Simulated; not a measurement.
Reactions of `F[SiH2]N[SiH3]`.

Isolated molecules relaxed with PBE0-D4/def2-TZVP; ΔE leaves out vibrations. CCSD(T)/CBS is the MP2 limit (def2-TZVPP, def2-QZVPP) plus CCSD(T) − MP2 in def2-TZVPP, frozen cores. Small cases extrapolate CCSD(T) itself. Functionals use def2-TZVPP. No spin–orbit coupling; open shells (•) take unrestricted orbitals. Elements past krypton have def2 core potentials. Bonds to Ge, In, Se are less sure, by a few kJ/mol each and by 10 to 20 or more in all where they break to atoms, as the def2 sets lack core-valence functions. Scalar relativity is left out up to krypton. Each species was taken in one conformer, which may not be the lowest.

```csv
reaction,PBE0-D4 (eV)
`F[SiH2]N[SiH3]` → `[NH][SiH3]`• + `F[SiH2]`•,5.10
`F[SiH2]N[SiH3]` + `[OH][In]([SH])[Cl]` → `[SiH3][O][In]([SH])[Cl]` + `N[SiH2]F`,-0.45
`F[SiH2]N[SiH3]` + `NBC[SiH2]Cl` → `[SiH3]N[SiH2][SiH2]Cl` + `NBCF`,2.58
`F[SiH2]N[SiH3]` → H• + `F[SiH2]N[SiH2]`•,3.96
`F[SiH2]N[SiH3]` + `B[SiH2][CH2][AlH][CH3]` → `[CH3][AlH][CH2][SiH2]F` + `B[SiH2]N[SiH3]`,0.16
`F[SiH2]N[SiH3]` + `[AlH2][SeH]` → `[AlH2][Se][SiH3]` + `N[SiH2]F`,-0.20
`F[SiH2]N[SiH3]` → `N[SiH3]` + `F[SiH]`,3.00
`F[SiH2]N[SiH3]` → `N[SiH2]F` + `[SiH2]`,3.05
`F[SiH2]N[SiH3]` + `C[SiH2]C` → `C[SiH2]C[SiH2]F` + `N[SiH3]`,0.65
`F[SiH2]N[SiH3]` + `B[CH2][GeH2][SiH3]` → `F[SiH2][GeH2][SiH3]` + `BCN[SiH3]`,1.50
```

Task: Give the CCSD(T)/CBS values in the same order. (Best estimate.)

Result: Computed: 5.39, -0.51, 2.82, 4.22, 0.16, -0.14, 3.00, 2.99, 0.71, 1.67 eV.

Largest T1 diagnostic: 0.015, for `F[SiH]`.

Extrapolated directly: `F[SiH2]N[SiH3]` → `N[SiH3]` + `F[SiH]`.

Wall-clock times of runs on species here (3 to 15 atoms): PBE0-D4/def2-TZVPP single point (23 runs), 0.25 to 10 s each on 2 to 4 threads; CCSD(T)/def2-TZVPP single point (23 runs), 0.35 s to 20 min each on 2 to 4 threads, plus one NVIDIA H100 GPU for 3 of the runs. They ran on various AMD EPYC, Arm Neoverse and Intel Xeon processors (where recorded). Some hosts and some GPUs were shared, and the program was a development build.
